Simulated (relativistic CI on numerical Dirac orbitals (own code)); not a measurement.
Electric-dipole lines of Fl⁸⁶⁺

Method of calculation: Dirac-Coulomb-Breit CI, separate exchange-only KLI orbitals for each configuration, a model potential for QED, unscaled Slater integrals (own radial code, finite nucleus).

CI space (outside the closed core [Ne]): 3s2.3p6.3d10, 3s2.3p6.3d9.4s, 3s2.3p6.3d9.4p, 3s2.3p6.3d9.4d, 3s2.3p5.3d10.4s, 3s2.3p6.3d8.4s2, 3s2.3p6.3d9.4f, 3s2.3p6.3d8.4s.4p, 3s2.3p5.3d10.4p, 3s2.3p6.3d8.4s.4d, 3s2.3p6.3d9.5s, 3s2.3p6.3d8.4p2, 3s2.3p5.3d9.4s2, 3s2.3p5.3d10.4d, 3s2.3p6.3d9.5p, 3s2.3p6.3d8.4p.4d, 3s2.3p5.3d10.4f, 3s2.3p5.3d9.4s.4p, 3s2.3p6.3d9.5d, 3s.3p6.3d10.4s, 3s2.3p6.3d9.5f, 3s2.3p6.3d9.5g, 3s2.3p6.3d8.4d2, 3s2.3p5.3d9.4s.4d, 3s2.3p5.3d9.4p2, 3s2.3p4.3d10.4s2, 3s2.3p6.3d9.6s, 3s.3p6.3d10.4p, 3s.3p6.3d9.4s2, 3s2.3p5.3d10.5s, 3s2.3p6.3d9.6p, 3s2.3p5.3d9.4p.4d, 3s2.3p6.3d9.6d, 3s2.3p4.3d10.4s.4p, 3s2.3p5.3d10.5p, 3s.3p6.3d9.4s.4p. Levels of other configurations are missing.

| λ vac (nm) | Lower | Upper | A (s⁻¹) | log gf | S velocity/length |
| --- | --- | --- | --- | --- | --- |
| 0.13646 | 3s2.3p6.3d10 1S_0 [1] | 3s2.3p6.3d9.5f 1P°_1 [190] | 9.82e+14 | -0.08 | 0.95 |
| 0.14400 | 3s2.3p6.3d10 1S_0 [1] | 3s2.3p6.3d9.5f 1P°_1 [132] | 1.15e+15 | 0.03 | 0.95 |
| 0.17547 | 3s2.3p6.3d10 1S_0 [1] | 3s2.3p5.3d10.4d 1P°_1 [69] | 9.43e+14 | 0.12 | 0.98 |
| 0.18550 | 3s2.3p6.3d10 1S_0 [1] | 3s2.3p6.3d9.4f 1P°_1 [59] | 2.64e+15 | 0.61 | 0.96 |
| 0.19862 | 3s2.3p6.3d10 1S_0 [1] | 3s2.3p6.3d9.4f 1P°_1 [47] | 2.44e+15 | 0.64 | 0.96 |
| 0.23371 | 3s2.3p6.3d9.4p 3F°_3 [5] | 3s2.3p5.3d9.4s.4p 3D_3 [255] | 2.00e+14 | 0.06 | 0.98 |
| 0.23501 | 3s2.3p6.3d9.4s 3D_3 [2] | 3s2.3p5.3d9.4s2 3F°_4 [210] | 2.05e+14 | 0.18 | 0.99 |
| 0.23530 | 3s2.3p6.3d9.4p 3P°_2 [4] | 3s2.3p5.3d9.4s.4p 3D_3 [247] | 1.94e+14 | 0.05 | 0.98 |
| 0.23532 | 3s2.3p6.3d10 1S_0 [1] | 3s2.3p5.3d10.4s 1P°_1 [11] | 3.10e+14 | -0.11 | 0.99 |
| 0.23542 | 3s2.3p6.3d9.4p 3F°_3 [5] | 3s2.3p5.3d9.4s.4p 3G_4 [246] | 1.98e+14 | 0.17 | 0.98 |
| 0.35122 | 3s2.3p5.3d10.4s 3P°_2 [10] | 3s.3p6.3d10.4s 3S_1 [156] | 2.99e+14 | 0.22 | 0.99 |
| 0.40481 | 3s2.3p6.3d9.4p 3F°_4 [12] | 3s2.3p6.3d9.5d 3G_5 [112] | 7.37e+13 | 0.30 | 1.00 |
| 0.42689 | 3s2.3p6.3d9.4d 3G_4 [18] | 3s2.3p6.3d9.5f 3H°_5 [120] | 1.41e+14 | 0.63 | 0.99 |
| 0.45158 | 3s2.3p6.3d9.4d 3G_5 [23] | 3s2.3p6.3d9.5f 3H°_6 [127] | 1.52e+14 | 0.78 | 0.99 |
| 0.45207 | 3s2.3p6.3d9.4d 3D_3 [24] | 3s2.3p6.3d9.5f 3F°_4 [129] | 1.11e+14 | 0.49 | 0.99 |
| 0.45243 | 3s2.3p6.3d9.4d 3F_4 [26] | 3s2.3p6.3d9.5f 3G°_5 [130] | 1.30e+14 | 0.64 | 0.99 |
| 0.48886 | 3s2.3p6.3d9.4f 3H°_4 [56] | 3s2.3p6.3d9.5g 3I_5 [198] | 2.60e+14 | 1.01 | 1.00 |
| 0.48923 | 3s2.3p6.3d9.4f 3H°_5 [34] | 3s2.3p6.3d9.5g 3I_6 [136] | 2.60e+14 | 1.08 | 1.00 |
| 0.49035 | 3s2.3p6.3d9.4f 3F°_3 [36] | 3s2.3p6.3d9.5g 3G_4 [140] | 1.86e+14 | 0.78 | 1.00 |
| 0.49059 | 3s2.3p6.3d9.4f 3G°_4 [37] | 3s2.3p6.3d9.5g 3H_5 [139] | 2.21e+14 | 0.94 | 1.00 |
| 0.49095 | 3s2.3p6.3d9.4f 3G°_3 [58] | 3s2.3p6.3d9.5g 3H_4 [201] | 2.31e+14 | 0.88 | 1.00 |
| 0.49802 | 3s2.3p6.3d9.4f 3H°_6 [41] | 3s2.3p6.3d9.5g 3I_7 [142] | 2.63e+14 | 1.17 | 0.99 |
| 0.49830 | 3s2.3p6.3d9.4f 1D°_2 [42] | 3s2.3p6.3d9.5g 1F_3 [143] | 1.94e+14 | 0.70 | 0.99 |
| 0.49867 | 3s2.3p6.3d9.4f 3H°_5 [61] | 3s2.3p6.3d9.5g 3I_6 [204] | 2.62e+14 | 1.10 | 0.99 |
| 0.49950 | 3s2.3p6.3d9.4f 3F°_3 [62] | 3s2.3p6.3d9.5g 3F_4 [205] | 2.33e+14 | 0.89 | 0.99 |
| 0.49954 | 3s2.3p6.3d9.4f 3F°_4 [43] | 3s2.3p6.3d9.5g 3G_5 [148] | 2.17e+14 | 0.95 | 0.99 |
| 0.49977 | 3s2.3p6.3d9.4f 3G°_4 [63] | 3s2.3p6.3d9.5g 3H_5 [206] | 2.44e+14 | 1.00 | 0.99 |
| 0.50011 | 3s2.3p6.3d9.4f 3G°_5 [44] | 3s2.3p6.3d9.5g 3H_6 [147] | 2.36e+14 | 1.06 | 1.00 |
| 0.50042 | 3s2.3p6.3d9.4f 3D°_3 [45] | 3s2.3p6.3d9.5g 3F_4 [146] | 1.91e+14 | 0.81 | 0.99 |
| 0.56433 | 3s2.3p6.3d9.4p 3F°_4 [12] | 3s2.3p6.3d9.5s 3D_3 [80] | 6.89e+13 | 0.36 | 1.00 |
| 0.88651 | 3s2.3p6.3d9.4p 3P°_2 [4] | 3s2.3p6.3d9.4d 3F_3 [21] | 1.68e+13 | 0.14 | 1.01 |
| 0.88737 | 3s2.3p6.3d9.4p 3F°_3 [5] | 3s2.3p6.3d9.4d 3F_3 [21] | 2.14e+13 | 0.25 | 0.98 |
| 0.88741 | 3s2.3p6.3d9.4p 3P°_2 [4] | 3s2.3p6.3d9.4d 3D_2 [20] | 3.07e+13 | 0.26 | 0.98 |
| 0.89024 | 3s2.3p5.3d10.4p 3D_2 [17] | 3s2.3p5.3d10.4d 3F°_3 [66] | 3.73e+13 | 0.49 | 1.00 |
| 0.89132 | 3s2.3p6.3d9.4p 3P°_2 [4] | 3s2.3p6.3d9.4d 3P_1 [19] | 4.56e+13 | 0.21 | 0.97 |
| 0.89165 | 3s2.3p6.3d9.4p 3F°_2 [8] | 3s2.3p6.3d9.4d 3G_3 [38] | 3.76e+13 | 0.50 | 1.02 |
| 0.89250 | 3s2.3p6.3d9.4p 3F°_3 [5] | 3s2.3p6.3d9.4d 3G_4 [18] | 3.74e+13 | 0.60 | 1.02 |
| 0.93780 | 3s2.3p6.3d9.4s 3D_3 [2] | 3s2.3p6.3d9.4p 3D°_3 [14] | 1.89e+13 | 0.24 | 0.99 |
| 0.93960 | 3s2.3p6.3d9.4s 1D_2 [3] | 3s2.3p6.3d9.4p 1P°_1 [15] | 4.20e+13 | 0.22 | 0.98 |
| 0.94080 | 3s2.3p6.3d9.4s 1D_2 [3] | 3s2.3p6.3d9.4p 3D°_3 [14] | 1.48e+13 | 0.14 | 1.01 |
| 0.94137 | 3s2.3p5.3d10.4s 3P°_2 [10] | 3s2.3p5.3d10.4p 3D_3 [52] | 3.18e+13 | 0.47 | 1.01 |
| 0.94232 | 3s2.3p6.3d9.4s 1D_2 [3] | 3s2.3p6.3d9.4p 1D°_2 [13] | 2.71e+13 | 0.26 | 0.99 |
| 0.94441 | 3s2.3p6.3d9.4s 3D_2 [7] | 3s2.3p6.3d9.4p 3F°_3 [28] | 3.32e+13 | 0.49 | 1.02 |
| 0.94479 | 3s2.3p6.3d9.4s 3D_3 [2] | 3s2.3p6.3d9.4p 3F°_4 [12] | 3.31e+13 | 0.60 | 1.02 |
| 2.5858 | 3s2.3p6.3d9.4p 3F°_4 [12] | 3s2.3p6.3d9.4d 3G_5 [23] | 2.20e+12 | 0.38 | 1.03 |

Terms are leading LS components. Brackets give the number of a level in order of energy, since labels repeat. The list gives strong lines, with weight on those to low levels, among the lowest 400 of 2365 levels, so that lines to higher ones, which can be the strongest, are missing. Levels whose partners in the same complex of configurations lie outside the list can be far off, and so can their lines. Rates are taken at the computed energies, electric ones in the length gauge. A velocity-to-length ratio far from 1 marks an uncertain rate.

At this charge energies of transitions that change n are usually good to better than 1 %, and those within a shell (Δn = 0) to a few per cent.

LS names give the leading component of a level, which can be under half, so a name can repeat, a term be missing and a line seem to break the LS rules.

Time and hardware: the run behind this took 4 s of wall time on one thread (processor not recorded).
